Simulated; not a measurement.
Computed with an electronic-structure code on PBE0-D4/def2-TZVP structures; ΔE is electronic, products minus reactants. CCSD(T)/CBS adds triple-zeta CCSD(T) − MP2 to the extrapolated MP2 energy (def2 sets, frozen cores). This one scheme is used for every species. Functionals use def2-TZVPP. Elements past krypton have def2 core potentials. For Hf outer-core shells are correlated without core-valence functions, which leaves a few kJ/mol of doubt a bond. Each species was taken in one conformer, which may not be the lowest.

Consider the alkene loss: `CC[O][Hf]([Cl])([N](C)C)[N](C)C` → `C[N](C)[Hf]([OH])([Cl])[N](C)C` + `C=C`.

```
             level  ΔE (kJ/mol)
           BLYP-D4         66.0
            B2PLYP         68.8
          PBE-QIDH         92.5
            revPBE         55.8
         CAM-B3LYP         73.1
       HF/def2-SVP         76.5
    MP2/def2-TZVPP         84.8
CCSD(T)/def2-TZVPP         78.9
```

(1) What does CCSD(T)/CBS give? (An estimate is asked.)

Largest T1 diagnostic among the species: 0.014.

## Answers

(1) Computed: +74.4 kJ/mol. The listed levels differ from it by -8.4, -5.6, 18.1, -18.6, -1.3, 2.1, 10.4, 4.5 kJ/mol.

Leaving LDA and LC-ωPBE aside and taking each functional with its dispersion term where it has one, the values spread over 27.6 kJ/mol, from BLYP-D4 to PBE0-D4. LDA lies +44.2 kJ/mol from PBE without D4. From PBE to PBE0 (25 % exact exchange), in def2-TZVPP and without D4, ΔE moves by +8.6 kJ/mol. In def2-TZVPP, CCSD(T) changes the Hartree–Fock value by +23.9 kJ/mol (the triples alone add +2.1 kJ/mol) and MP2 changes it by +29.8 kJ/mol.

CCSD(T)/CBS has its own doubt, a few kJ/mol and more with outer-core shells, so smaller differences from it don't rank the levels.

Wall times of runs on species here (6 to 28 atoms): PBE0-D4/def2-TZVPP single point (3 runs), 0.5 to 3.7 s each on 2 to 11 threads, plus one NVIDIA H100 GPU for 2 of the runs; PBE0-D4/def2-TZVP relaxation (3 runs), 2.9 s to 2.3 min each on 2 to 11 threads, plus one NVIDIA H100 GPU for 2 of the runs. The processor was AMD EPYC 7R13 (where recorded). Some hosts and some GPUs were shared, so the times are rough. The program was a development build.
